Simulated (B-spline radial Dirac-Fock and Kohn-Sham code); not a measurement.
Scattering functions of Am

System: neutral americium in the configuration [Rn] 5f7 7s2.

Model: Dirac-Fock densities. Program: a radial B-spline solver. f₀ is the Fourier transform of the spherical electron density, S the Waller-Hartree incoherent function, and s = sin θ/λ.

```tsv
s (Å⁻¹)	f₀	S	tabulated f₀	tabulated S
0	95.000	0.000	94.983	0.000
0.05	93.297	2.212	93.316	2.399
0.1	89.459	5.830	89.465	5.745
0.15	84.987	9.273	84.998	9.065
0.2	80.328	12.462	80.378	12.277
0.25	75.684	15.352	75.732	15.246
0.3	71.258	18.082	71.283	18.033
0.35	67.181	20.693	67.193	20.624
0.4	63.489	23.146	63.506	23.027
0.45	60.157	25.422	60.186	25.260
0.5	57.138	27.549	57.169	27.380
0.6	51.843	31.502	51.842	31.401
0.7	47.313	35.165	47.274	35.190
0.8	43.387	38.561	43.354	38.740
0.9	39.964	41.708	39.968	42.040
1	36.954	44.616	36.994	45.067
1.1	34.276	47.268	34.323	47.790
1.2	31.857	49.650	31.883	50.221
1.4	27.608	53.666	27.566	54.328
1.6	24.004	56.973	23.951	57.754
1.8	21.016	59.879	21.023	60.765
2	18.637	62.539	18.723	63.495
2.5	14.859	68.407	14.971	69.399
3	12.732	73.168	12.708	74.088
3.5	11.006	76.781	10.949	77.688
4	9.372	79.484	9.405	80.425
5	6.797	83.294	6.904	84.213
6	5.387	85.932	5.246	86.763
```

Tabulated f₀: the analytical fit of Waasmaier and Kirfel, Acta Cryst. A51, 416 (1995); tabulated S: Hubbell et al., J. Phys. Chem. Ref. Data 4, 471 (1975). These are calculations too.

f₀ starts at the number of electrons, 95, and has fallen to half at s ≈ 0.70 Å⁻¹. The sum of ⟨r²⟩ over the electrons is 101.2 bohr². It fixes the forward electron scattering factor, f_e(0) = (a₀/3)Σ⟨r²⟩ = 17.851 Å.
